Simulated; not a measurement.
Compare A (`B[SiH]1CC1=C`) with its isomer B (`[SiH3]CC1=CB1`).

Calculated with an electronic-structure code (gas phase, PBE0-D4/def2-TZVP geometries, no zero-point term in ΔE). CBS: MP2 limit from def2 TZ/QZ plus the TZ coupled-cluster correction, frozen cores. Functionals use def2-TZVPP. B3LYP here is the variant with VWN-RPA as its local correlation; programs differ in this. One conformer a species, not always the lowest.

Question: Which isomer does CCSD(T)/CBS put lower? Give the gap. (Best estimate.)

Answer: The calculation gave: B, by 124.3 kJ/mol.

Question: Give E(B) − E(A) in kJ/mol with CCSD(T)/def2-TZVPP, B3LYP, PBE-D4, CCSD/def2-TZVPP, r2SCAN-D4, ωB97M-V, HF/def2-TZVPP. (An estimate is asked.)

Answer: the program gave: CCSD(T)/def2-TZVPP -123.1, B3LYP -122.2, PBE-D4 -105.2, CCSD/def2-TZVPP -130.0, r2SCAN-D4 -118.3, ωB97M-V -136.7, HF/def2-TZVPP -163.1. None reverses the order clearly.

Largest T1 diagnostic: 0.016.

From PBE to PBE0 (25 % exact exchange), in def2-TZVPP and without D4, E(B) − E(A) moves by −18.1 kJ/mol. In def2-TZVPP, CCSD(T) changes the Hartree–Fock value by +40.0 kJ/mol (the triples alone add +6.9 kJ/mol) and MP2 changes it by +27.3 kJ/mol.

Wall times of runs on species here (12 atoms): PBE-D4/def2-TZVPP single point (2 runs), 2.4 to 2.7 s each; PBE0-D4/def2-TZVP vibrational analysis, 2.8 min. They ran on 4 threads of Arm Neoverse V2. The hosts were shared, so the times are rough. The program was a development build.
